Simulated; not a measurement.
Rn VI, configuration [Hg] 6p1 (the NIST ground configuration). All-electron calculation, non-relativistic Kohn-Sham, PBE, spin-polarised, spherical densities, point nucleus; open shells are filled with parallel spins first (spin-orbit coupling, left out, can overturn this in heavy ions); relativity is left out, which matters for an element this heavy. Program: a radial shooting solver on a logarithmic mesh with Libxc functionals.

Normalised radial functions P(r) = r R(r), r in bohr:

r,5p up,5p down,5d down
0.001052,0.0016,0.0016,0.0000
0.001414,0.0028,0.0028,0.0000
0.001901,0.0050,0.0050,0.0000
0.002556,0.0088,0.0088,0.0001
0.003436,0.0153,0.0153,0.0003
0.00462,0.0262,0.0262,0.0006
0.006212,0.0442,0.0442,0.0015
0.008351,0.0726,0.0726,0.0034
0.01123,0.1153,0.1154,0.0077
0.0151,0.1747,0.1748,0.0168
0.0203,0.2474,0.2475,0.0352
0.02729,0.3169,0.3170,0.0703
0.03669,0.3461,0.3462,0.1313
0.04932,0.2783,0.2784,0.2236
0.06632,0.0682,0.0683,0.3346
0.08916,-0.2467,-0.2468,0.4127
0.1199,-0.4776,-0.4777,0.3627
0.1612,-0.3526,-0.3527,0.1010
0.2167,0.1792,0.1793,-0.3132
0.2913,0.6735,0.6737,-0.5967
0.3917,0.5030,0.5031,-0.4204
0.5266,-0.3494,-0.3496,0.2181
0.708,-1.1307,-1.1311,0.8926
0.9519,-1.1925,-1.1931,1.1299
1.28,-0.7072,-0.7069,0.8674
1.721,-0.2477,-0.2462,0.4363
2.313,-0.0478,-0.0470,0.1384
3.11,-0.0043,-0.0042,0.0246
4.181,-0.0001,-0.0001,0.0020
5.622,0.0000,0.0000,0.0001

5p up: eigenvalue -174.96 eV, 3 radial nodes at r = 0.0710, 0.199, 0.473 bohr, <r> = 0.907 bohr, 90 % of the charge inside 1.29 bohr. 5p down: eigenvalue -174.85 eV, 3 radial nodes at r = 0.0710, 0.199, 0.473 bohr, <r> = 0.906 bohr, 90 % of the charge inside 1.29 bohr. 5d down: eigenvalue -106.33 eV, 2 radial nodes at r = 0.174, 0.482 bohr, <r> = 1.05 bohr, 90 % of the charge inside 1.53 bohr.

The calculation behind this took 0.26 s on one thread (processor not recorded).
